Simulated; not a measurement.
Reactions of `S=CCB1C[SiH2]1`.

Isolated molecules relaxed with PBE0-D4/def2-TZVP; ΔE leaves out vibrations. CCSD(T)/CBS adds triple-zeta CCSD(T) − MP2 to the extrapolated MP2 energy (def2 sets, frozen cores). This one scheme is used for every species. Double bonds are as drawn, so ΔE can hold a change between cis and trans. DFT in def2-TZVPP. For Br outer-core shells are correlated without core-valence functions, which leaves a few kJ/mol of doubt a bond. Scalar relativity is left out up to krypton. One conformer a species, not always the lowest.

```tsv
reaction	CCSD(T)/CBS(def2) (kJ/mol)
`S=CCB1C[SiH2]1` + `C/N=C/O` → `C/N=C\B1C[SiH2]1` + `OCC=S`	74
`S=CCB1C[SiH2]1` + `[SiH3]Cl` → `ClB1C[SiH2]1` + `[SiH3]CC=S`	?
`S=CCB1C[SiH2]1` + `N[SiH2][SiH3]` → `NB1C[SiH2]1` + `[SiH3][SiH2]CC=S`	-82
`S=CCB1C[SiH2]1` + `COCS` → `COB1C[SiH2]1` + `S=CCCS`	-146
`S=CCB1C[SiH2]1` + `CO[SiH3]` → `[SiH3]B1C[SiH2]1` + `COCC=S`	?
`S=CCB1C[SiH2]1` + H₂O → `OCC=S` + `B1C[SiH2]1`	?
`S=CCB1C[SiH2]1` + `O=CO` → `O=COC=S` + `CB1C[SiH2]1`	33
`S=CCB1C[SiH2]1` + `C[SiH2]P` → `PB1C[SiH2]1` + `C[SiH2]CC=S`	-6
`S=CCB1C[SiH2]1` + `[SiH3][SiH2]Br` → `BrB1C[SiH2]1` + `[SiH3][SiH2]CC=S`	17
```

(1) Fill in the missing values. (Best estimate.)

Largest T1 diagnostic: 0.018, for `O=COC=S`.

Answers

(1) The program gave: `S=CCB1C[SiH2]1` + `[SiH3]Cl` → `ClB1C[SiH2]1` + `[SiH3]CC=S`: +17.5 kJ/mol; `S=CCB1C[SiH2]1` + `CO[SiH3]` → `[SiH3]B1C[SiH2]1` + `COCC=S`: +169.0 kJ/mol; `S=CCB1C[SiH2]1` + H₂O → `OCC=S` + `B1C[SiH2]1`: +91.3 kJ/mol.

Wall-clock times of runs on species here (3 to 14 atoms): PBE0-D4/def2-TZVPP single point (26 runs), 0.2 to 7.5 s each; PBE0-D4/def2-TZVP vibrational analysis (19 runs), 0.8 s to 4.9 min each. They ran on 2 to 4 threads of various AMD EPYC, Arm Neoverse and Intel Xeon processors (where recorded). Some hosts were shared with other jobs. The program was a development build.
